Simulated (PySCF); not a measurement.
BrCl2FSi. Atoms are numbered in the order given.

```xyz
5

F     -0.6734    -1.8784     0.0000
Si    -0.4662    -0.2859     0.0000
Cl    -1.3447     0.4697    -1.6610
Cl    -1.3447     0.4697     1.6610
Br     1.6660     0.1411     0.0000
```
Charge 0, spin multiplicity 1.

The structure is a stationary point at ωB97X-D3(BJ)/def2-SVP.

These are PBE/def2-TZVP (PySCF) values and carry that method's errors.

Atomic charges (e):

| atom | meta-Löwdin | Löwdin | Mulliken | IAO |
|---|---|---|---|---|
| F1 | -0.46 | 0.05 | -0.23 | -0.50 |
| Si2 | 1.10 | -0.96 | 0.63 | 1.20 |
| Cl3 | -0.23 | 0.31 | -0.14 | -0.26 |
| Cl4 | -0.23 | 0.31 | -0.14 | -0.26 |
| Br5 | -0.19 | 0.28 | -0.11 | -0.19 |

Computed Mayer and Wiberg (Löwdin basis) orders of the bonds:
| bond | Mayer | Wiberg |
|---|---|---|
| F1–Si2 | 1.19 | 1.76 |
| Si2–Cl3 | 1.26 | 1.92 |
| Si2–Cl4 | 1.26 | 1.92 |
| Si2–Br5 | 1.26 | 1.88 |
